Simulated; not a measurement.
Consider the ligand exchange at the Al–S bond: `C[CH](C)[AlH][SH]` + NH₃ → `C[CH](C)[AlH][NH2]` + H₂S.

Gas-phase electronic energies from the program, PBE0-D4/def2-TZVP geometries. CCSD(T)/CBS is the MP2 limit (def2-TZVPP, def2-QZVPP) plus CCSD(T) − MP2 in def2-TZVPP, frozen cores. This one scheme is used for every species. Each species was taken in one conformer, which may not be the lowest.

```csv
species,CCSD(T)/CBS(def2) energy (Eh)
`C[CH](C)[AlH][SH]`,-759.40897
NH₃,-56.50880
`C[CH](C)[AlH][NH2]`,-416.93450
H₂S,-398.97279
```

**Question.** Work out ΔE.

**Answer.** ΔE = (-416.93450) + (-398.97279) − (-759.40897) − (-56.50880) = 0.01048 Eh = +0.29 eV.

**Question.** What do rigid-rotor, harmonic-oscillator terms from PBE0-D4/def2-TZVP frequencies (298.15 K, 1 bar) make of the CCSD(T)/CBS value? (Best estimate.)

**Answer.** The calculation gave: ΔZPE = -0.09 eV, ΔH = +0.20 eV, ΔS = 5 J/(mol·K), ΔG = +0.18 eV. Modes under 50 cm⁻¹ make the entropy rough.

Largest T1 diagnostic among the species: 0.010.

At CCSD(T), def2-SVP lies −0.08 eV from the extrapolated value and def2-TZVPP −0.02 eV. Leaving LDA and LC-ωPBE aside and taking each functional with its dispersion term where it has one, the values, not all of them listed here, spread over 0.14 eV, from CAM-B3LYP-D4 to HSE06-D4. LDA lies −0.04 eV from PBE without D4.

Wall times of runs on species here: PBE0-D4/def2-TZVP vibrational analysis (4 runs), 2.9 s to 4.6 min each. They ran on 2 to 4 threads of AMD EPYC 7R13 or Arm Neoverse V1 (where recorded), plus one NVIDIA H100 GPU for one of the runs. Some shared hosts and GPUs; development build.
